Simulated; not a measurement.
Consider the redistribution: `O[SiH2]CCl` + `F[C]1=C[BH][AlH]1` → `O[SiH](F)CCl` + `[BH]1C=[CH][AlH]1`.

Program: an electronic-structure code. Geometries: PBE0-D4/def2-TZVP. ΔE: electronic, gas phase. CBS: MP2 limit from def2 TZ/QZ plus the TZ coupled-cluster correction, frozen cores. DFT in def2-TZVPP. Each species was taken in one conformer, which may not be the lowest.

`O[SiH2]CCl`:

```xyz
9

O     0.797   -1.449    0.830
Si    0.681   -0.356   -0.389
C    -0.918    0.624   -0.237
Cl   -0.940    1.379    1.389
H     0.703   -1.101    1.720
H     0.676   -1.136   -1.650
H     1.802    0.620   -0.380
H    -1.805   -0.007   -0.311
H    -0.996    1.426   -0.972
```

`F[C]1=C[BH][AlH]1`:

Z-matrix (Å, degrees):
```
C
C 1 1.370
Al 1 2.506 2 51.7
B 1 1.532 2 108.0 3 -0.1
H 1 1.092 2 122.2 3 179.9
F 2 1.326 1 121.4 3 180.0
H 3 1.588 1 165.0 2 0.5
H 4 1.192 1 126.2 2 -179.8
```

`O[SiH](F)CCl`:

Cartesian coordinates in Å:
```
O 1.771 -0.493 -0.101
Si 0.363 -0.352 0.696
F -0.312 -1.775 0.940
C -0.862 0.664 -0.292
Cl -0.864 0.079 -1.985
H 1.719 -0.660 -1.046
H 0.657 0.242 2.014
H -0.590 1.720 -0.313
H -1.881 0.575 0.087
```

`[BH]1C=[CH][AlH]1`:

Cartesian coordinates in Å:
```
B 0.325 -0.748 1.007
C 0.146 -0.782 -0.518
C 0.117 0.524 -0.943
Al -0.554 1.112 0.783
H 0.957 -1.522 1.658
H 0.234 -1.632 -1.200
H 0.366 0.798 -1.967
H -1.590 2.249 1.180
```

```
  level  ΔE (eV)
 B2PLYP    -2.06
r2SCAN0    -2.07
```

Q: What does CCSD(T)/CBS give? (An estimate is asked.)

A: the program gave: -2.13 eV. The listed levels differ from it by 0.07, 0.06 eV.

Largest T1 diagnostic among the species: 0.014.

From PBE to PBE0 (25 % exact exchange), in def2-TZVPP and without D4, ΔE moves by −0.10 eV. Leaving LDA and LC-ωPBE aside and taking each functional with its dispersion term where it has one, the values, not all of them listed here, spread over 0.24 eV, from BHLYP-D4 to revPBE-D4. At CCSD(T), def2-SVP lies +0.25 eV from the extrapolated value and def2-TZVPP +0.04 eV.

CCSD(T)/CBS has its own doubt, a few kJ/mol and more with outer-core shells, so smaller differences from it don't rank the levels.

Wall-clock times of runs on species here (8 to 9 atoms): revPBE-D4/def2-TZVPP single point (4 runs), 1.2 to 2.8 s each; PBE-D4/def2-TZVPP single point (4 runs), 1.5 to 3.4 s each; PBE0-D4/def2-TZVPP single point (4 runs), 1.4 to 4 s each; CCSD(T)/def2-SVP single point (4 runs), 1.2 to 3.4 s each; PBE0-D4/def2-TZVP relaxation (4 runs), 16 to 36 s each; PBE0-D4/def2-TZVP vibrational analysis (4 runs), 57 s to 2.4 min each. They ran on 2 to 4 threads of Arm Neoverse V1 or Intel Xeon Platinum 8581C (where recorded). Some hosts were shared, so the times are rough. The program was a development build.
